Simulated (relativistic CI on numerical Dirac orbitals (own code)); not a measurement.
# Electric-dipole transitions in Cf²¹⁺

Calculated at this level of theory: Dirac-Coulomb-Breit CI, KLI orbitals optimised for each configuration, model QED (radiative potential, 1s self-energy scaled to tabulated hydrogen-like ionisation energies), unscaled Slater integrals (own radial code, finite nucleus).

CI space (outside the closed core [Kr] 4d10 4f14): 5s2 5p6 5d9, 5s2 5p6 5d8 5f, 5s2 5p5 5d10, 5s2 5p6 5d8 6s, 5s2 5p6 5d8 5g, 5s 5p6 5d10, 5s2 5p5 5d9 5f, 5s2 5p6 5d8 6p, 5s2 5p6 5d7 5f 6s, 5s2 5p6 5d7 6s 6p, 5s2 5p6 5d8 6d, 5s2 5p5 5d9 5g, 5s 5p6 5d9 5f, 5s2 5p5 5d9 6s, 5s2 5p6 5d7 6s2, 5s2 5p6 5d6 5f 6s2, 5s2 5p6 5d6 5g 6s2, 5s2 5p5 5d7 5f 6s2. Double excitations out of closed p, d and f shells are left out; levels of such configurations are missing from the list, as are those of other unlisted configurations, and high levels can miss mixing partners.

| λ vac (nm) | Lower | Upper | A (s⁻¹) | E lower (cm⁻¹) | E upper (cm⁻¹) |
| --- | --- | --- | --- | --- | --- |
| 4.7757 | 5s2 5p6 5d9 2D_5/2 [1] | 5s2 5p5 5d9 6s 2D°_5/2 [189] | 6.41e+11 | 0 | 2093940 |
| 4.7782 | 5s2 5p6 5d9 2D_5/2 [1] | 5s2 5p5 5d9 6s 2F°_7/2 [187] | 1.05e+12 | 0 | 2092829 |
| 5.5465 | 5s2 5p6 5d9 2D_3/2 [2] | 5s2 5p5 5d10 2P°_1/2 [146] | 5.69e+12 | 119371 | 1922297 |
| 6.4151 | 5s2 5p6 5d9 2D_5/2 [1] | 5s2 5p6 5d8 6p 2P°_3/2 [120] | 8.72e+11 | 0 | 1558827 |
| 6.4253 | 5s2 5p6 5d9 2D_3/2 [2] | 5s2 5p6 5d8 6p 2F°_5/2 [135] | 8.35e+11 | 119371 | 1675724 |
| 6.4520 | 5s2 5p6 5d9 2D_3/2 [2] | 5s2 5p6 5d8 6p 2D°_3/2 [132] | 6.74e+11 | 119371 | 1669285 |
| 6.4547 | 5s2 5p6 5d9 2D_5/2 [1] | 5s2 5p6 5d8 6p 2D°_5/2 [118] | 8.71e+11 | 0 | 1549252 |
| 6.4947 | 5s2 5p6 5d9 2D_5/2 [1] | 5s2 5p6 5d8 6p 2D°_5/2 [117] | 6.79e+11 | 0 | 1539728 |
| 6.5058 | 5s2 5p6 5d9 2D_5/2 [1] | 5s2 5p6 5d8 6p 2F°_7/2 [115] | 6.30e+11 | 0 | 1537086 |
| 6.5207 | 5s2 5p6 5d9 2D_3/2 [2] | 5s2 5p6 5d8 6p 4D°_3/2 [129] | 7.02e+11 | 119371 | 1652946 |
| 6.7283 | 5s2 5p6 5d9 2D_5/2 [1] | 5s2 5p6 5d8 5f 2F°_7/2 [111] | 6.38e+12 | 0 | 1486268 |
| 6.7372 | 5s2 5p6 5d9 2D_5/2 [1] | 5s2 5p6 5d8 5f 2P°_3/2 [110] | 6.30e+12 | 0 | 1484295 |
| 6.7767 | 5s2 5p6 5d9 2D_5/2 [1] | 5s2 5p6 5d8 5f 2D°_5/2 [109] | 5.65e+12 | 0 | 1475655 |
| 6.7845 | 5s2 5p6 5d9 2D_3/2 [2] | 5s2 5p6 5d8 5f 2F°_5/2 [124] | 6.06e+12 | 119371 | 1593315 |
| 6.8053 | 5s2 5p6 5d9 2D_3/2 [2] | 5s2 5p6 5d8 5f 2D°_3/2 [123] | 5.64e+12 | 119371 | 1588808 |
| 7.1615 | 5s2 5p6 5d9 2D_3/2 [2] | 5s2 5p6 5d8 6p 2D°_3/2 [112] | 2.72e+11 | 119371 | 1515724 |
| 7.6282 | 5s2 5p6 5d9 2D_3/2 [2] | 5s2 5p6 5d8 5f 2P°_1/2 [107] | 1.79e+12 | 119371 | 1430301 |
| 11.601 | 5s2 5p6 5d8 5f 4I°_15/2 [16] | 5s2 5p6 5d8 6d 4H_13/2 [155] | 1.12e+11 | 1117617 | 1979599 |
| 12.011 | 5s2 5p6 5d8 5f 2I°_13/2 [13] | 5s2 5p6 5d8 6d 2H_11/2 [149] | 9.80e+10 | 1105780 | 1938354 |
| 15.200 | 5s2 5p6 5d8 6p 2G°_9/2 [74] | 5s2 5p6 5d8 6d 2H_11/2 [149] | 1.98e+11 | 1280454 | 1938354 |
| 19.132 | 5s2 5p6 5d8 6s 4F_9/2 [3] | 5s2 5p6 5d8 6p 4F°_9/2 [116] | 4.54e+10 | 1014960 | 1537651 |
| 19.162 | 5s2 5p6 5d8 6s 2D_5/2 [5] | 5s2 5p6 5d8 6p 2F°_7/2 [119] | 5.65e+10 | 1036722 | 1558596 |
| 19.283 | 5s2 5p6 5d8 6s 2S_1/2 [8] | 5s2 5p6 5d8 6p 2P°_3/2 [125] | 6.76e+10 | 1078713 | 1597302 |
| 19.498 | 5s2 5p6 5d8 6s 4F_9/2 [3] | 5s2 5p6 5d8 6p 4G°_11/2 [114] | 7.27e+10 | 1014960 | 1527841 |
| 19.511 | 5s2 5p6 5d8 6s 2D_5/2 [5] | 5s2 5p6 5d8 6p 2D°_5/2 [118] | 3.44e+10 | 1036722 | 1549252 |
| 19.551 | 5s2 5p6 5d8 6s 4F_7/2 [22] | 5s2 5p6 5d8 6p 4G°_9/2 [127] | 7.08e+10 | 1133336 | 1644814 |
| 19.576 | 5s2 5p6 5d8 6s 2F_7/2 [4] | 5s2 5p6 5d8 6p 2D°_5/2 [117] | 6.32e+10 | 1028889 | 1539728 |
| 19.656 | 5s2 5p6 5d8 6s 2F_7/2 [4] | 5s2 5p6 5d8 6p 4F°_9/2 [116] | 2.78e+10 | 1028889 | 1537651 |
| 19.677 | 5s2 5p6 5d8 6s 2F_7/2 [4] | 5s2 5p6 5d8 6p 2F°_7/2 [115] | 4.08e+10 | 1028889 | 1537086 |
| 19.765 | 5s2 5p6 5d8 6s 2G_9/2 [33] | 5s2 5p6 5d8 6p 2H°_11/2 [134] | 6.99e+10 | 1165858 | 1671805 |

Terms are leading LS components. Brackets give the number of a level in order of energy, since labels repeat. The list gives strong lines, with weight on those to low levels, without lines whose two gauges differ by over a factor of 2.5, among the lowest 200 of 3147 levels, so that lines to higher ones, which can be the strongest, are missing. Levels whose partners in the same complex of configurations lie outside the list can be far off, and so can their lines. Rates are taken at the computed energies, electric ones in the length gauge.

At this charge energies of transitions that change n are usually good to better than 1 %, and those within a shell (Δn = 0) to a few per cent.

LS names give the leading component of a level, which can be under half, so a name can repeat, a term be missing and a line seem to break the LS rules.

Run time: the run behind this needed 2.2 s (wall time) on one thread of Intel Xeon 6975P-C (Granite Rapids). The host was shared, so the time is rough.
